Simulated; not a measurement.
`FBF` + `O/C=[N]/[ZnH]` → `O/C=N/BF` + `[F][ZnH]`  (redistribution)

Gas-phase electronic energies from the program, PBE0-D4/def2-TZVP geometries. CBS: MP2 limit from def2 TZ/QZ plus the TZ coupled-cluster correction, frozen cores. This one scheme is used for every species. Double bonds are as drawn, so ΔE can hold a change between cis and trans. DFT in def2-TZVPP. B3LYP here is the variant with VWN-RPA as its local correlation; programs differ in this. HSE06 is defined as in plane-wave codes. Scalar relativity is left out up to krypton. One conformer a species, not always the lowest.

| level | ΔE (kJ/mol) | difference from CCSD(T)/CBS |
| --- | --- | --- |
| LDA (SPW92) | 5.0 | -6.0 |
| PBE-D4 | 2.2 | -8.8 |
| revPBE-D4 | 2.6 | -8.4 |
| BLYP-D4 | 1.3 | -9.7 |
| B97M-V | 5.8 | -5.2 |
| PBE0-D4 | 6.0 | -5.0 |
| B3LYP-D4 | 4.2 | -6.8 |
| r2SCAN0-D4 | 9.2 | -1.8 |
| HSE06-D4 | 6.1 | -4.9 |
| BHLYP-D4 | 7.9 | -3.1 |
| CAM-B3LYP-D4 | 5.6 | -5.4 |
| ωB97X-V | 7.6 | -3.4 |
| ωB97M-V | 9.2 | -1.8 |
| PBE-QIDH | 14.3 | 3.3 |
| PBE | 1.7 | -9.3 |
| revPBE | 1.4 | -9.6 |
| BLYP | 0.2 | -10.8 |
| r2SCAN | 6.8 | -4.2 |
| PBE0 | 5.6 | -5.4 |
| B3LYP | 3.3 | -7.7 |
| r2SCANh | 7.8 | -3.2 |
| HSE06 | 5.7 | -5.3 |
| BHLYP | 6.8 | -4.2 |
| CAM-B3LYP | 5.1 | -5.9 |
| LC-ωPBE | 4.5 | -6.5 |
| RPA@PBE/def2-TZVPP | 19.7 | 8.7 |
| HF/def2-SVP | 10.4 | -0.6 |
| MP2/def2-SVP | 21.1 | 10.1 |
| CCSD(T)/def2-SVP | 17.7 | 6.7 |
| HF/def2-TZVPP | 12.0 | 1.0 |
| MP2/def2-TZVPP | 22.9 | 11.9 |
| SCS-MP2/def2-TZVPP | 19.4 | 8.4 |
| CCSD/def2-TZVPP | 17.2 | 6.2 |
| CCSD(T)/def2-TZVPP | 19.1 | 8.1 |
| HF/def2-QZVPP | 8.7 | -2.3 |
| MP2/def2-QZVPP | 17.0 | 6.0 |
| SCS-MP2/def2-QZVPP | 13.9 | 2.9 |
| HF/CBS(def2) | 8.2 | -2.8 |
| MP2/CBS(def2) | 14.7 | 3.7 |
| CCSD/CBS(def2) | 9.1 | -1.9 |
| CCSD(T)/CBS | 11.0 | 0 |

(1) What do rigid-rotor, harmonic-oscillator terms from PBE0-D4/def2-TZVP frequencies (298.15 K, 1 bar) make of the CCSD(T)/CBS value? (Best estimate.)

Largest T1 diagnostic among the species: 0.018.

Answers

(1) The program gave: ΔZPE = +1.5 kJ/mol, ΔH = +12.8 kJ/mol, ΔS = -7 J/(mol·K), ΔG = +14.9 kJ/mol.

At CCSD(T), def2-SVP lies +6.7 kJ/mol from the extrapolated value and def2-TZVPP +8.1 kJ/mol. Leaving LDA and LC-ωPBE aside and taking each functional with its dispersion term where it has one, the values spread over 13.0 kJ/mol, from BLYP-D4 to PBE-QIDH. LDA lies +3.2 kJ/mol from PBE without D4.

CCSD(T)/CBS has its own doubt, a few kJ/mol, so smaller differences from it don't rank the levels.

Wall times of runs on species here (3 to 8 atoms): HSE06-D4/def2-TZVPP single point, 0.75 s; PBE0-D4/def2-TZVPP single point (4 runs), 0.6 to 2 s each; LC-wPBE/def2-TZVPP single point (3 runs), 0.91 to 2.1 s each; B97M-V/def2-TZVPP single point (4 runs), 2.1 to 7.5 s each; MP2/def2-QZVPP single point, 14 s; CCSD(T)/def2-QZVPP single point, 46 s. They ran on 2 threads of various AMD EPYC, Arm Neoverse and Intel Xeon processors (where recorded). Some hosts were shared with other jobs. The program was a development build.
